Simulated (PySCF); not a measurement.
A geometry optimisation, step by step.

C4H5ClOSi.
Numbering: `[O:1]=[C:2]1[SiH2:3][CH2:4][CH:5]=[C:6]1[Cl:7]` (hydrogens: H8, H9 on Si3; H10, H11 on C4; H12 on C5)

Method: PBE0-D3(BJ)/def2-SVP geometry optimisation, gas phase in PySCF 2.14.0; density fitting, grid level 1; the optimiser is geomeTRIC in internal coordinates, started from a GFN2-xTB structure with every atom displaced at random (about 0.01 Å). The frame can shift and turn from step to step; on so coarse a grid that alone can change the energy by a few meV, and forces under 0.02 eV/Å are noise.

Step 0: E = -26650.4162 eV, largest atomic force 2.720 eV/Å
```
atom  x, y, z in Å  |  force x, y, z in eV/Å
O1      2.340   -1.298   -0.394   -2.107   1.378   0.323
C2      1.276   -0.685   -0.223    2.201  -1.552  -0.384
Si3    -0.490   -1.403    0.142    0.865   1.328   0.434
C4     -1.195    0.355    0.216   -1.957  -0.418   0.384
C5     -0.095    1.279   -0.050    0.025   0.675   0.140
C6      1.126    0.792   -0.258    1.351  -0.236  -0.292
Cl7     2.524    1.764   -0.565   -0.234  -0.187   0.058
H8     -0.496   -2.093    1.427   -0.097  -0.350   0.490
H9     -0.976   -2.202   -0.937   -0.484  -0.739  -0.902
H10    -1.685    0.594    1.191    0.257  -0.127  -0.273
H11    -2.017    0.519   -0.516    0.190  -0.086   0.090
H12    -0.274    2.351   -0.041   -0.009   0.313  -0.068
```

Step 1: E = -26650.5402 eV, largest atomic force 0.590 eV/Å
```
atom  x, y, z in Å  |  force x, y, z in eV/Å
O1      2.232   -1.171   -0.946    0.277  -0.322   0.168
C2      1.285   -0.664   -0.407   -0.294   0.444  -0.252
Si3    -0.415   -1.394    0.169   -0.058  -0.092  -0.167
C4     -1.217    0.316    0.357    0.019   0.048   0.026
C5     -0.101    1.283    0.070   -0.020  -0.045   0.113
C6      1.121    0.817   -0.256   -0.028   0.006  -0.011
Cl7     2.463    1.819   -0.622    0.076   0.058  -0.022
H8     -0.347   -2.181    1.431    0.014  -0.008   0.022
H9     -1.002   -2.198   -0.943   -0.042  -0.039   0.088
H10    -1.639    0.505    1.356    0.009  -0.023   0.096
H11    -2.058    0.474   -0.341    0.044  -0.032  -0.058
H12    -0.281    2.361    0.126    0.003   0.005  -0.003
```

Step 2: E = -26650.5646 eV, largest atomic force 0.221 eV/Å
```
atom  x, y, z in Å  |  force x, y, z in eV/Å
O1      2.237   -1.204   -0.895    0.095   0.072   0.131
C2      1.276   -0.650   -0.422   -0.041   0.007  -0.124
Si3    -0.422   -1.395    0.150   -0.002   0.048  -0.088
C4     -1.215    0.316    0.356   -0.018   0.038   0.042
C5     -0.099    1.285    0.069   -0.015   0.074   0.063
C6      1.124    0.832   -0.275   -0.030  -0.209  -0.065
Cl7     2.469    1.838   -0.630   -0.032  -0.014  -0.003
H8     -0.344   -2.171    1.419    0.042  -0.011  -0.002
H9     -1.020   -2.216   -0.941   -0.036  -0.015   0.048
H10    -1.625    0.494    1.365    0.014  -0.014  -0.007
H11    -2.058    0.477   -0.338    0.022   0.016  -0.017
H12    -0.282    2.362    0.137    0.001   0.009   0.022
```

Step 3: E = -26650.5782 eV, largest atomic force 0.160 eV/Å
```
atom  x, y, z in Å  |  force x, y, z in eV/Å
O1      2.276   -1.198   -0.836   -0.109   0.106   0.050
C2      1.274   -0.651   -0.443    0.069  -0.113   0.070
Si3    -0.428   -1.394    0.124    0.024   0.042  -0.018
C4     -1.215    0.319    0.357   -0.051   0.017   0.028
C5     -0.103    1.290    0.072    0.012  -0.108  -0.015
C6      1.107    0.826   -0.300    0.056   0.068  -0.071
Cl7     2.456    1.832   -0.646    0.008   0.011  -0.021
H8     -0.327   -2.162    1.399    0.042  -0.007  -0.016
H9     -1.048   -2.232   -0.939   -0.046   0.007   0.000
H10    -1.610    0.481    1.376   -0.012  -0.023  -0.050
H11    -2.063    0.489   -0.329   -0.011   0.020   0.016
H12    -0.277    2.368    0.161    0.018  -0.021   0.026
```

Step 4: E = -26650.5812 eV, largest atomic force 0.090 eV/Å
```
atom  x, y, z in Å  |  force x, y, z in eV/Å
O1      2.291   -1.191   -0.802   -0.026  -0.026   0.003
C2      1.277   -0.648   -0.439    0.059  -0.039   0.014
Si3    -0.430   -1.392    0.114    0.023   0.000   0.017
C4     -1.220    0.317    0.359    0.030  -0.044  -0.009
C5     -0.102    1.282    0.073   -0.002   0.090  -0.008
C6      1.107    0.828   -0.314   -0.043   0.011  -0.002
Cl7     2.450    1.840   -0.673   -0.041  -0.023   0.006
H8     -0.314   -2.165    1.384    0.019  -0.008  -0.010
H9     -1.066   -2.228   -0.942   -0.011   0.011  -0.014
H10    -1.610    0.470    1.380   -0.010   0.003  -0.013
H11    -2.069    0.497   -0.323    0.003   0.013   0.009
H12    -0.273    2.359    0.176   -0.001   0.013   0.007
```

Step 5: E = -26650.5820 eV, largest atomic force 0.043 eV/Å
```
atom  x, y, z in Å  |  force x, y, z in eV/Å
O1      2.292   -1.194   -0.792    0.027   0.001   0.002
C2      1.279   -0.649   -0.433   -0.035  -0.017  -0.018
Si3    -0.428   -1.393    0.113   -0.004   0.003   0.027
C4     -1.218    0.316    0.360    0.014  -0.015   0.001
C5     -0.104    1.286    0.075   -0.001  -0.012  -0.004
C6      1.103    0.829   -0.316    0.010   0.026   0.001
Cl7     2.442    1.840   -0.684    0.005   0.003   0.001
H8     -0.305   -2.172    1.378   -0.001  -0.006  -0.003
H9     -1.068   -2.223   -0.946    0.003   0.012  -0.010
H10    -1.610    0.467    1.380   -0.011   0.008   0.009
H11    -2.068    0.498   -0.320   -0.004  -0.002   0.001
H12    -0.274    2.363    0.180   -0.002  -0.001  -0.006
```

Step 6: E = -26650.5821 eV, largest atomic force under 0.02 eV/Å
```
atom  x, y, z in Å  |  force x, y, z in eV/Å
O1      2.293   -1.192   -0.793    0.003   0.003   0.006
C2      1.279   -0.648   -0.433   -0.007   0.000  -0.012
Si3    -0.427   -1.393    0.114   -0.001  -0.002   0.015
C4     -1.218    0.315    0.362    0.006  -0.004   0.004
C5     -0.105    1.285    0.075    0.001  -0.006   0.000
C6      1.103    0.830   -0.315    0.002   0.006  -0.001
Cl7     2.441    1.842   -0.683    0.001   0.001  -0.001
H8     -0.304   -2.175    1.377   -0.002  -0.004  -0.004
H9     -1.067   -2.220   -0.948    0.002   0.007  -0.006
H10    -1.611    0.467    1.381    0.000   0.005   0.001
H11    -2.067    0.496   -0.319   -0.004  -0.004   0.000
H12    -0.276    2.362    0.178   -0.002  -0.001  -0.002
```

Question: Summarise the path.

Answer: The energy falls by 16.01 kJ/mol from step 0 to step 6; nine tenths of that is first reached at step 3. It falls at every step. The largest force goes from 2.720 to under 0.02 eV/Å. Among the bonds Si3–H9 changes most, from 1.428 to 1.490 Å; the atoms move by 0.051 Å rms after alignment.

Question: Follow the three bonds and two angles with the largest change from start to end.

Answer: 
```tsv
step	E above end (kJ/mol)	largest force (eV/Å)	Si3–H9 (Å)	C4–C5 (Å)	O1=C2 (Å)	H10–C4–H11 (°)	C2–Si3–C4 (°)
0	16.01	2.720	1.428	1.461	1.240	102.6	90.2
1	4.05	0.590	1.492	1.505	1.202	104.9	93.5
2	1.69	0.221	1.491	1.505	1.205	105.5	93.0
3	0.39	0.160	1.489	1.504	1.207	106.1	93.1
4	0.09	0.090	1.489	1.504	1.206	106.1	93.3
5	0.02	0.043	1.490	1.504	1.205	105.9	93.3
6	0.00	under 0.02	1.490	1.504	1.206	105.8	93.3
```

What follows is the cost of the whole optimisation. On one thread of an Arm Neoverse N1, shared host, this took 79 s and 0.52 GiB of memory at its peak.
